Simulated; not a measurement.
System: BaCl$_{2}$, charge 0, singlet. BaCl2 (SMILES [Cl][Ba][Cl]).
B3LYP-D3(BJ)/def2-TZVP minimum from the program:
```
Ba
Cl 1 2.7413
Cl 1 2.7413 2 127.36
```
Charge 0, spin multiplicity 1.

Quantity: atomisation energy (electronic, to ground-state atoms), in kJ/mol. Open shells are spin-unrestricted; no spin-orbit coupling. Correlated methods leave the cores frozen (noble-gas shells, and filled d and f shells in the p block). For Ba this freezes the 5s and 5p semicore too, so only 6s is correlated in the atom; the missing semicore correlation can matter as much as the differences between methods, and the coupled-cluster value is no stand-in for a measured one. Past Kr the def2 sets carry scalar-relativistic core potentials. CBS(X,Y): correlation extrapolated as X^-3, Hartree-Fock from the larger set. A bracket is a step between two methods taken in the basis named. For partners of very few electrons the exact lower level stands in for a higher one. The restricted determinant of Ba ([Ba], singlet) is unstable towards broken spin symmetry in at least one set run.

CCSD(T)/CBS(def2-TZVPP,def2-QZVPP) + [CCSDT(Q) - CCSD(T)]/def2-TZVPP gives 950.6 kJ/mol.

**Question.** How far off this value is PBE/def2-TZVPD, in which direction, and how far these levels: r2SCAN/def2-TZVPD, B3LYP/def2-TZVPD, PBE0/def2-TZVPD, wB97M-V/def2-TZVPD, CCSD(T)/CBS(def2-TZVPP,def2-QZVPP)?

**Answer.** PBE gives 939.3 kJ/mol, 11.3 kJ/mol below it. Differences of the others: r2SCAN/def2-TZVPD 24.9; B3LYP/def2-TZVPD -45.0; PBE0/def2-TZVPD -14.1; wB97M-V/def2-TZVPD -15.1; CCSD(T)/CBS(def2-TZVPP,def2-QZVPP) 0.5 kJ/mol.
